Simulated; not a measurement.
`CCC=S` + `N[SiH3]` → `[SiH3]NC=S` + `CC` at 400 K and 1 bar (substitution at a C–C bond).

Calculated with an electronic-structure code (gas phase, PBE0-D4/def2-TZVP geometries, no zero-point term in ΔE). CCSD(T)/CBS adds triple-zeta CCSD(T) − MP2 to the extrapolated MP2 energy (def2 sets, frozen cores). This one scheme is used for every species. One conformer a species, not always the lowest.

```
     species  CCSD(T)/CBS energy (Eh)  H − E (kJ/mol)  S (J/(mol·K))
     `CCC=S`               -515.52102           241.9          331.6
   `N[SiH3]`               -346.80422           153.0          285.3
`[SiH3]NC=S`               -782.62022           183.4          355.3
        `CC`                -79.71954           213.5          244.3
```

H − E and S are ideal-gas, rigid-rotor, harmonic terms from PBE0-D4/def2-TZVP, for one conformer and one mirror image of each species. 1 Eh = 2625.50 kJ/mol, R = 8.31446 J/(mol·K).

Task: By hand: ΔE, ΔH, ΔS and ΔG.

Result: ΔE = (-782.62022) + (-79.71954) − (-515.52102) − (-346.80422) = -0.01452 Eh = -38.1 kJ/mol. Δ(H − E) = 183.4 + 213.5 − 241.9 − 153.0 = 2.0, so ΔH = -36.1 kJ/mol. ΔS = 355.3 + 244.3 − 331.6 − 285.3 = -17.3 J/(mol·K). ΔG = -36.1 − 400 × (-17.3)/1000 = -29.2 kJ/mol.

Task: By hand: the equilibrium constant, and the temperature at which ΔG would vanish if ΔH and ΔS stayed fixed.

Result: log₁₀ K = −ΔG/(RT ln 10) = 3.8. ΔG = 0 at ΔH/ΔS = 2087 K, though so small a ΔS makes that figure unsure.

ΔH outweighs TΔS. A doubt of 5 kJ/mol in ΔE shifts log₁₀ K by 0.7 here. Other conformers and mirror images would add mixing entropy, several J/(mol·K) or more a flexible species. Modes under 60 cm⁻¹, often nearly free rotors, make the harmonic entropy too high. These are equilibria of isolated gas molecules and say nothing of rates. Largest T1 diagnostic: 0.017 (customary marks: 0.02 for closed shells, 0.045 for open ones).

Wall times of runs on species here (7 to 10 atoms): PBE0-D4/def2-TZVP relaxation (4 runs), 2.7 s to 2.1 min each; PBE0-D4/def2-TZVP vibrational analysis (4 runs), 15 s to 2.5 min each. They ran on 2 to 4 threads of AMD EPYC 7B13 or Arm Neoverse V2 (where recorded). Some hosts were shared, and the program was a development build.
